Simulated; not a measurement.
Question: The mean radii <r> (bohr) of the occupied orbitals of an atom or ion are listed with their occupations. Method: scalar-relativistic Kohn-Sham, r2SCAN, spin-polarised, spherical densities, finite nucleus; meta-GGA in the generalised Kohn-Sham scheme; Fermi nuclear charge, rms radius of each element as measured or else 0.836 A^(1/3) + 0.57 fm; computed with a radial shooting solver on a logarithmic mesh with Libxc functionals.

orbital  occ.      <r>
1s up       1  0.01529
1s down     1  0.01529
2s up       1  0.06424
2s down     1  0.06424
2p up       3  0.05876
2p down     3  0.05876
3s up       1   0.1637
3s down     1   0.1637
3p up       3   0.1655
3p down     3   0.1655
3d up       5   0.1496
3d down     5   0.1496
4s up       1   0.3291
4s down     1   0.3292
4p up       3   0.3413
4p down     3   0.3411
5s up       1   0.5622

Name the element and its charge. Open shells, if any, are filled with parallel spins first.

Answer: Z = 85, astatine, charge +48: At48+ in [Kr] 5s1. The 1s radius gives Z: for a bare nucleus <r> = (2 gamma + 1)/(2Z) with gamma = sqrt(1 - (Z/c)^2), 0.01511 bohr for Z = 85, and screening makes it slightly larger (0.01529 here). The occupations add up to 37, and the charge is Z minus that.

The calculation behind this took 0.28 s (wall time) on one thread (processor not recorded).
